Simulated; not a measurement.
Reactions of C$_{2}$H$_{9}$BSSi, SMILES `CBS[SiH2]C`.

Computed with an electronic-structure code on PBE0-D4/def2-TZVP structures; ΔE is electronic, products minus reactants. CCSD(T)/CBS is the MP2 limit (def2-TZVPP, def2-QZVPP) plus CCSD(T) − MP2 in def2-TZVPP, frozen cores. This one scheme is used for every species. For As, Ga outer-core shells are correlated without core-valence functions, which leaves a few kJ/mol of doubt a bond. Scalar relativity is left out up to krypton. Each species was taken in one conformer, which may not be the lowest.

**Question.** Order these by ΔE at CCSD(T)/CBS, lowest first. (Estimate.)
A. `CBS[SiH2]C` + `S[SiH2]Cl` → `C[SiH2]S[SiH2]Cl` + `CBS`
B. `CBS[SiH2]C` + `CCCCS` → `CCCCSC` + `CBS[SiH3]`
C. `CBS[SiH2]C` + HCl → `C[SiH2]Cl` + `CBS`
D. `CBS[SiH2]C` + `NBF` → `C[SiH2]B(N)F` + `CBS`
E. `CBS[SiH2]C` + H₂ → `C[SiH3]` + `CBS`
F. `CBS[SiH2]C` + `[OH][Ga]([SH])[SH]` → `C[O][Ga]([SH])[SH]` + `BS[SiH2]C`
G. `CBS[SiH2]C` + `[AsH3]` → `C[SiH2][AsH2]` + `CBS`

**Answer.** C (-43.3 kJ/mol), A (-8.7 kJ/mol), G (+26.7 kJ/mol), E (+39.1 kJ/mol), B (+52.9 kJ/mol), D (+83.9 kJ/mol), F (+108.7 kJ/mol).

Largest T1 diagnostic: 0.013, for `C[O][Ga]([SH])[SH]`.

Wall times of runs on species here: CCSD(T)/def2-QZVPP single point (4 runs), 0.15 s to 2.8 min each. They ran on 2 threads (processor not recorded). Development build of the program.
